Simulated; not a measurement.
Cost and result for the atomization energy of C2H10BGeN, SMILES `B[N]([GeH3])CC` (15 atoms, 14 bonds).

Cartesian coordinates in Å:
```
B -0.551 -1.042 1.595
N -0.412 -0.180 0.514
Ge -1.620 -0.233 -0.906
C 0.678 0.785 0.421
C 1.674 0.457 -0.676
H 0.244 -0.990 2.494
H -1.462 -1.822 1.617
H -1.042 -1.043 -2.079
H -1.841 1.222 -1.357
H -2.913 -0.871 -0.395
H 0.265 1.787 0.253
H 1.184 0.806 1.389
H 2.480 1.194 -0.691
H 1.205 0.462 -1.664
H 2.111 -0.531 -0.516
```

The species carries charge 0 and has multiplicity 1. Correlated methods include outer-core shells of Ge, which these sets cover unevenly. Scalar relativity is left out up to krypton. Geometry: relaxed with PBE0-D4/def2-TZVP. It is one conformer, not always the lowest. Program: an electronic-structure code. All runs use 2 threads of an AMD EPYC 7R13 on a shared host and a share of an NVIDIA H100 80 GB. Times are those of one run each, without the atoms' runs, and a repeat can differ threefold. Electronic energies, without spin–orbit coupling; frozen cores. CCSD(T)/CBS adds CCSD(T) − MP2 in def2-TZVPP to the MP2 limit, and its time is that of the two runs behind it. T1 = 0.012. With those shells the extrapolation isn't a true limit. B3LYP takes the VWN-RPA correlation (the form of Gaussian; ORCA's B3LYP/G). HSE06 is the plane-wave form, built on full-range PBE exchange.

CCSD(T)/CBS is a level of theory with its own doubt, some kJ/mol a heavy atom from the limit and from the frozen cores, so smaller differences don't rank the functionals.

```json
{"level": "B2PLYP/def2-TZVPP", "functions": "312", "wall time": "4.6 s", "atomization (kJ/mol)": "5258.8", "difference from CCSD(T)/CBS": "-47.2", "per bond": "-3.4"}
{"level": "BHLYP-D4/def2-TZVPP", "functions": "312", "wall time": "4.8 s", "atomization (kJ/mol)": "5214.8", "difference from CCSD(T)/CBS": "-91.2", "per bond": "-6.5"}
{"level": "revPBE-D4/def2-TZVPP", "functions": "312", "wall time": "4.9 s", "atomization (kJ/mol)": "5256.0", "difference from CCSD(T)/CBS": "-50.0", "per bond": "-3.6"}
{"level": "HSE06-D4/def2-TZVPP", "functions": "312", "wall time": "5.5 s", "atomization (kJ/mol)": "5311.2", "difference from CCSD(T)/CBS": "5.2", "per bond": "0.4"}
{"level": "CCSD(T)/def2-SVP", "functions": "138", "wall time": "6 s", "atomization (kJ/mol)": "5067.1", "difference from CCSD(T)/CBS": "-238.9", "per bond": "-17.1"}
{"level": "B97M-V/def2-TZVPP", "functions": "312", "wall time": "6.5 s", "atomization (kJ/mol)": "5331.6", "difference from CCSD(T)/CBS": "25.6", "per bond": "1.8"}
{"level": "B3LYP-D4/def2-TZVPP (with forces)", "functions": "312", "wall time": "6.5 s", "atomization (kJ/mol)": "5320.8", "difference from CCSD(T)/CBS": "14.8", "per bond": "1.1"}
{"level": "r2SCANh-D4/def2-TZVPP", "functions": "312", "wall time": "7.5 s", "atomization (kJ/mol)": "5289.8", "difference from CCSD(T)/CBS": "-16.2", "per bond": "-1.2"}
{"level": "PBE-QIDH/def2-TZVPP", "functions": "312", "wall time": "7.5 s", "atomization (kJ/mol)": "5280.4", "difference from CCSD(T)/CBS": "-25.6", "per bond": "-1.8"}
{"level": "MP2/def2-QZVPP", "functions": "617", "wall time": "8 s", "atomization (kJ/mol)": "5286.4", "difference from CCSD(T)/CBS": "-19.6", "per bond": "-1.4"}
{"level": "ωB97M-V/def2-TZVPP (with forces)", "functions": "312", "wall time": "11 s", "atomization (kJ/mol)": "5315.2", "difference from CCSD(T)/CBS": "9.2", "per bond": "0.7"}
{"level": "CCSD(T)/def2-TZVPP", "functions": "312", "wall time": "12 s", "atomization (kJ/mol)": "5198.3", "difference from CCSD(T)/CBS": "-107.7", "per bond": "-7.7"}
{"level": "CCSD(T)/CBS(def2)", "functions": "–", "wall time": "20 s", "atomization (kJ/mol)": "5306.0", "difference from CCSD(T)/CBS": "0.0", "per bond": "0.0"}
```

In def2-TZVPP, CCSD(T) changes the Hartree–Fock value by +1241.4 kJ/mol (the triples alone add +63.1 kJ/mol) and MP2 changes it by +1266.3 kJ/mol; breaking electron pairs costs correlation energy, which Hartree–Fock lacks. From PBE to PBE0 (25 % exact exchange), in def2-TZVPP and without D4, the atomization energy moves by −50.8 kJ/mol: exact exchange takes away binding that semilocal exchange gives to molecules. The D4 term adds +50.6 kJ/mol with B3LYP and +26.8 kJ/mol with PBE0; it sums over pairs of atoms, weighted by their polarisabilities, and B3LYP, whose exchange is more repulsive, gets the larger term.

For some Ge, Se and Sn compounds the MP2-based and the directly extrapolated limit differ by 10 to 25 kJ/mol.
